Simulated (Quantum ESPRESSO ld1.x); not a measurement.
Input (ld1.x (Quantum ESPRESSO 7.5)):

```
 &input
    zed=93.0,
    iswitch=1,
    rel=1,
    dft='RXC-VWN',
    config='[Xe] 4f14 5d2',
    verbosity='high',
    prefix='ld1',
    max_out_wfc=37,
    file_charge='ld1.rho',
 /
```

Command: `OMP_NUM_THREADS=1 ld1.x < ld1.in > ld1.out`

Standard output:

```
     Program LD1 v.7.5 starts

     --------------------------- All-electron run ----------------------------

     scalar relativistic calculation

     atomic number is 93.00
     dft =RXC-VWN   lsd =0 sic =0 latt =0  beta=0.20 tr2=1.0E-14
     Exchange-correlation= RXC-VWN
                           (   3   2   0   0   0   0   0)
     mesh =2143 r(mesh) =  99.82319 a.u. xmin = -8.00 dx = 0.00800
     1 Ry =  13.60569312 eV, c = 137.03599908

     n l     nl                  e(Ry)          e(Ha)          e(eV)
     1 0     1S 1( 2.00)   -8736.936418314   -4368.468209157-118872.0757427
     2 0     2S 1( 2.00)   -1674.624463944    -837.312231972 -22784.4265527
     2 1     2P 1( 6.00)   -1394.639808654    -697.319904327 -18975.0412537
     3 0     3S 1( 2.00)    -454.328437488    -227.164218744  -6181.4532975
     3 1     3P 1( 6.00)    -376.712557400    -188.356278700  -5125.4354516
     4 0     4S 1( 2.00)    -145.285319212     -72.642659606  -1976.7074685
     4 1     4P 1( 6.00)    -119.779346209     -59.889673104  -1629.6810270
     3 2     3D 1(10.00)    -310.715396323    -155.357698161  -4227.4983310
     5 0     5S 1( 2.00)     -60.341464360     -30.170732180   -820.9874467
     5 1     5P 1( 6.00)     -51.635184617     -25.817592308   -702.5324762
     4 2     4D 1(10.00)     -94.583753102     -47.291876551  -1286.8775191
     4 3     4F 1(14.00)     -67.973473255     -33.986736627   -924.8262176
     5 2     5D 1( 2.00)     -42.323675485     -21.161837743   -575.8429405

     final scf error:  3.5E-15 reached in  30 iterations

     Etot =  -56978.594220 Ry,  -28489.297110 Ha, -775233.267534 eV

     Ekin =   67191.533997 Ry,   33595.766999 Ha,  914187.392027 eV
     Encl = -141695.405102 Ry,  -70847.702551 Ha,-1927864.198759 eV
     Eh   =   18284.193512 Ry,    9142.096756 Ha,  248769.125924 eV
     Exc  =    -758.916626 Ry,    -379.458313 Ha,  -10325.586726 eV

     normalization and overlap integrals

     s(1S/1S) =  1.000000  <r> =   0.0135  <r2> =    0.0003  r(max) =   0.0080
     s(1S/2S) = -0.055328
     s(1S/3S) = -0.024202
     s(1S/4S) = -0.012370
     s(1S/5S) = -0.006580
     s(2S/2S) =  1.000000  <r> =   0.0566  <r2> =    0.0038  r(max) =   0.0476
     s(2S/3S) = -0.015978
     s(2S/4S) = -0.007759
     s(2S/5S) = -0.004077
     s(2P/2P) =  1.000000  <r> =   0.0529  <r2> =    0.0034  r(max) =   0.0409
     s(2P/3P) = -0.011997
     s(2P/4P) = -0.005564
     s(2P/5P) = -0.002890
     s(3S/3S) =  1.000000  <r> =   0.1459  <r2> =    0.0244  r(max) =   0.1347
     s(3S/4S) = -0.005779
     s(3S/5S) = -0.002912
     s(3P/3P) =  1.000000  <r> =   0.1503  <r2> =    0.0262  r(max) =   0.1380
     s(3P/4P) = -0.004741
     s(3P/5P) = -0.002360
     s(4S/4S) =  1.000000  <r> =   0.3145  <r2> =    0.1115  r(max) =   0.2998
     s(4S/5S) = -0.002143
     s(4P/4P) =  1.000000  <r> =   0.3385  <r2> =    0.1300  r(max) =   0.3196
     s(4P/5P) = -0.001779
     s(3D/3D) =  1.000000  <r> =   0.1366  <r2> =    0.0218  r(max) =   0.1130
     s(3D/4D) = -0.003501
     s(3D/5D) = -0.001659
     s(5S/5S) =  1.000000  <r> =   0.6259  <r2> =    0.4363  r(max) =   0.6062
     s(5P/5P) =  1.000000  <r> =   0.6861  <r2> =    0.5254  r(max) =   0.6672
     s(4D/4D) =  1.000000  <r> =   0.3494  <r2> =    0.1402  r(max) =   0.3222
     s(4D/5D) = -0.001398
     s(4F/4F) =  1.000000  <r> =   0.3411  <r2> =    0.1353  r(max) =   0.2768
     s(5D/5D) =  1.000000  <r> =   0.7514  <r2> =    0.6338  r(max) =   0.7286

     ------------------------ End of All-electron run ------------------------
```

Run on one thread of a shared host, so times are rough (Intel(R) Xeon(R) Processor @ 2.60GHz): 0.59 s of CPU time, 1.6 s wall, 30 iterations on 2143 mesh points.
